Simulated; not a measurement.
Og, 118 electrons, occupied as [Rn] 5f14 6d10 7s2 7p6 (a chosen configuration; the ground configuration is not known).

Method: Dirac Kohn-Sham, BLYP, spin-unpolarised, spherical densities, point nucleus; computed with a radial shooting solver on a logarithmic mesh with Libxc functionals.

Energy parts (hartree):
total: -55200.9358
kinetic: 88826.2373
electron-nucleus: -162357.2413
Hartree: 19125.7949
exchange-correlation: -795.7267

Orbitals (lengths in bohr, moments of r in powers of bohr; <r^-3> diverges for s and p1/2; r(max) is where P^2 peaks):
orbital	occ.	eigenvalue (hartree)	<r^-3>	<r^2>	r(max)
1s1/2	2	-8264.220	-	0.0001120	0.004349
2s1/2	2	-1729.110	-	0.001580	0.03057
2p1/2	2	-1674.299	-	0.0009977	0.01907
2p3/2	4	-1124.380	91060	0.002155	0.03247
3s1/2	2	-468.8337	-	0.01069	0.08946
3p1/2	2	-445.3862	-	0.009311	0.08115
3p3/2	4	-310.8907	25430	0.01537	0.1069
3d3/2	4	-280.3076	4624	0.01117	0.08038
3d5/2	6	-259.3968	2921	0.01266	0.08636
4s1/2	2	-137.9659	-	0.04823	0.1992
4p1/2	2	-126.9965	-	0.04676	0.1940
4p3/2	4	-87.97301	7647	0.07072	0.2406
4d3/2	4	-72.90649	1375	0.06646	0.2266
4d5/2	6	-67.11514	833.4	0.07295	0.2379
4f5/2	6	-47.43266	230.6	0.06129	0.1928
4f7/2	8	-45.69962	206.3	0.06409	0.1976
5s1/2	2	-38.16431	-	0.1833	0.3947
5p1/2	2	-33.26926	-	0.1895	0.3980
5p3/2	4	-21.64544	2275	0.2807	0.4834
5d3/2	4	-15.11956	376.7	0.3090	0.4951
5d5/2	6	-13.57379	223.5	0.3386	0.5175
6s1/2	2	-8.17702	-	0.7104	0.7641
6p1/2	2	-6.30838	-	0.7935	0.7965
5f5/2	6	-5.74105	49.26	0.4244	0.5420
5f7/2	8	-5.38196	43.40	0.4442	0.5535
6p3/2	4	-3.52996	514.4	1.246	0.9838
6d3/2	4	-1.42385	64.00	1.808	1.119
6d5/2	6	-1.16920	36.13	2.054	1.181
7s1/2	2	-1.01446	-	3.576	1.612
7p1/2	2	-0.53530	-	4.921	1.806
7p3/2	4	-0.19600	50.17	10.35	2.464

The highest occupied level is 7p3/2 at -5.333 eV. Summed over all electrons, <r^2> = 99.46 bohr^2, which gives a Langevin (diamagnetic) susceptibility term of -78.8 x 10^-6 cm^3/mol. The density falls to 0.001 e/bohr^3 at r = 4.89 bohr.

The calculation behind this took 0.2 s of wall time on one thread of AMD EPYC 7R43. The host was shared with other jobs, which can slow a run.
